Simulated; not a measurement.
Input (CCSD(T)/aug-cc-pVDZ):

Input:
```yaml
crystal:
  periodic: [false, false, false]
  atoms:
    - {symbol: C, position_ang: [1.63964402, -0.42942163, -0.54178487]}
    - {symbol: C, position_ang: [0.69511400, 0.11903355, 0.22465152]}
    - {symbol: C, position_ang: [-0.73945280, 0.44381213, -0.17029716]}
    - {symbol: O, position_ang: [-1.61641988, -0.19386213, 0.60216205]}
    - {symbol: H, position_ang: [1.44731388, -0.64478753, -1.58994258]}
    - {symbol: H, position_ang: [2.62078432, -0.70360515, -0.16111496]}
    - {symbol: H, position_ang: [0.89526140, 0.28864604, 1.28285806]}
    - {symbol: H, position_ang: [-0.80460035, 0.22528236, -1.28212005]}
    - {symbol: H, position_ang: [-0.79923139, 1.58481696, -0.14239394]}
basis:
  gaussian:
    orbitals: aug-cc-pVDZ
total_charge: -1
magnetization: {spin_polarized: false}
correlation: {method: ccsd_t, electrons: outside_noble_gas}
output: {forces: true}
```

Output:

```
Functional definition: HF
integrals: 0.33 GiB planned
1354 factors; integrals over basis functions are off by at most 5.9e-4 eV
mean field: 0.52 GiB planned
mean field evaluation 1: about -5203.7415 eV, gradient 3.0e1 eV
mean field evaluation 2: about -5203.7421 eV, gradient 3.0e1 eV
mean field evaluation 4: about -5206.2601 eV, gradient 4.9e0 eV
mean field evaluation 8: about -5206.3276 eV, gradient 5.7e-4 eV
mean field evaluation 16: about -5206.3264 eV, gradient 2.5e-1 eV
mean field -5206.32764826 eV, -191.3290120979 hartree, gradient 2.5e-6 eV, S^2 0.000000; 0 other end points of the search recorded, 0 dependent functions left out
4 core orbitals not correlated
reference -5206.32764826 eV, -191.3290120979 hartree; 12, 12 occupied and 121, 121 virtual orbitals, 1354 factors
densities: 1.88 GiB planned
second order -17.56825164 eV of doubles, -0.00000000 eV of singles
coupled cluster: 1.01 GiB planned
cycle   1  -17.80471005 eV  change   -2.4e-1 eV  update   1.3e-1
cycle   2  -18.27175868 eV  change   -4.7e-1 eV  update   4.7e-2
cycle   3  -18.44583490 eV  change   -1.7e-1 eV  update   3.0e-2
cycle   4  -18.46640113 eV  change   -2.1e-2 eV  update   1.1e-2
cycle   5  -18.45865500 eV  change    7.7e-3 eV  update   6.8e-3
cycle   6  -18.45785164 eV  change    8.0e-4 eV  update   3.3e-3
cycle   7  -18.45887473 eV  change   -1.0e-3 eV  update   1.8e-3
cycle   8  -18.45878193 eV  change    9.3e-5 eV  update   1.1e-3
cycle   9  -18.45847755 eV  change    3.0e-4 eV  update   5.3e-4
cycle  10  -18.45873328 eV  change   -2.6e-4 eV  update   2.7e-4
cycle  11  -18.45874641 eV  change   -1.3e-5 eV  update   1.4e-4
cycle  12  -18.45862601 eV  change    1.2e-4 eV  update   7.1e-5
cycle  13  -18.45861396 eV  change    1.2e-5 eV  update   3.8e-5
cycle  14  -18.45860665 eV  change    7.3e-6 eV  update   2.1e-5
cycle  15  -18.45859604 eV  change    1.1e-5 eV  update   1.1e-5
cycle  16  -18.45859087 eV  change    5.2e-6 eV  update   5.3e-6
perturbative correction -0.72912189 eV, -0.0267947353 hartree
the calculation of the forces begins
Total energy: -5225.51536102 eV, -192.0341475359 hartree
Atom 0 at     1.639644    -0.429422    -0.541785 Å, force     0.766332    -0.432284    -0.671789 eV/Å
Atom 1 at     0.695114     0.119034     0.224652 Å, force    -0.784097     0.470589     0.620443 eV/Å
Atom 2 at    -0.739453     0.443812    -0.170297 Å, force     0.577265     0.563946    -0.623856 eV/Å
Atom 3 at    -1.616420    -0.193862     0.602162 Å, force    -0.939331    -0.587223     0.703631 eV/Å
Atom 4 at     1.447314    -0.644788    -1.589943 Å, force    -0.093266    -0.112494    -0.483300 eV/Å
Atom 5 at     2.620784    -0.703605    -0.161115 Å, force     0.437009    -0.096990     0.177696 eV/Å
Atom 6 at     0.895261     0.288646     1.282858 Å, force     0.118806     0.086814     0.491139 eV/Å
Atom 7 at    -0.804600     0.225282    -1.282120 Å, force    -0.039700    -0.096725    -0.259448 eV/Å
Atom 8 at    -0.799231     1.584817    -0.142394 Å, force    -0.043017     0.204366     0.045484 eV/Å
Dipole moment:     1.033658     0.115169    -0.328637 e Å
```
